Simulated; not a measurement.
Problem. The uranium ion U6+ is in [Rn]. All-electron calculation, non-relativistic Kohn-Sham, PBE, spin-polarised, spherical densities, point nucleus. Program: a radial shooting solver on a logarithmic mesh with Libxc functionals. Open shells are filled with parallel spins first. One electron is removed from 5d, 6s, 5p, 6p in turn, with full relaxation. Which removal costs least, and what does each cost?

Solution. 6p 90.267 eV; 6s 106.74 eV; 5d 191.21 eV; 5p 279.06 eV. The 6p electron leaves first.

Cost: 5 timed runs behind this needed 0.17 s of wall time each, on one thread (processor not recorded).
